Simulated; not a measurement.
H₂ (SMILES [H][H]), singlet, geometry from GFN2-xTB.

The input:
Input:
```yaml
crystal:
  periodic: [false, false, false]
  atoms:
    - {symbol: H, position_ang: [-0.00000000, -0.00000000, -0.38834947]}
    - {symbol: H, position_ang: [0.00000000, 0.00000000, 0.38834947]}
basis:
  gaussian:
    orbitals: def2-TZVPD
magnetization: {spin_polarized: false}
correlation: {method: mp2}
```

Question: Give the MP2 correlation energy at the level MP2/def2-TZVPD run with an electronic-structure code.

Answer: -0.0285 Eh

Question: Predict the total energy from MP2/def2-TZVPD.

Answer: -1.1601 Eh

Question: What number of basis functions does MP2/def2-TZVPD give?

Answer: 18
